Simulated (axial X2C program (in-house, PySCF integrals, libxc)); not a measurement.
Which molecule has these constants?

Computed with an axial X2C code built on PySCF integrals, spin-free (one-electron X2C) or two-component (2c: spin–orbit coupling with atomic mean-field Coulomb and Gaunt terms, which also bring small scalar terms), in Dyall basis sets with cores contracted in-house; open shells are unrestricted.

A two-component PBE0 calculation in a Dyall 3-zeta basis gave Re = 1.856 Å, ωe = 1596.6 cm⁻¹, dipole magnitude 2.44 D, Ω = 3/2.

Question: Which molecule is it?
A. RfH
B. ZrH
C. HfH
D. TiH

Answer: B. The others have HfH 1.819 Å and 1690.2 cm⁻¹ (Ω = 3/2); RfH 1.877 Å and 1611.3 cm⁻¹ (Ω = 3/2); TiH 1.753 Å and 1590.0 cm⁻¹ (Ω = 3/2).

Each entry is the lowest single determinant of a limited PBE0 search at one distance. De goes to single-determinant-based atoms at the same level (for ions the charge split of lowest energy) and is withheld (n/a) where an atom does not fit its ground term or J level. Main or longest-lived isotopes. One determinant is a doubtful description, or other states lie close, for ZrH, HfH, RfH, TiH; these need not be ground states, and all values refer to the states named. With several unpaired electrons the Ω given is that of one determinant, not necessarily of the lowest component. The functionals have no current term, which raises determinants with orbital currents.

Timing: 4 timed runs behind this (inputs of 2 atoms) took 4.2 to 21 s of wall time each, on one thread of various AMD EPYC, Arm Neoverse and Intel Xeon processors (where recorded). Some hosts were shared, so the times are rough.
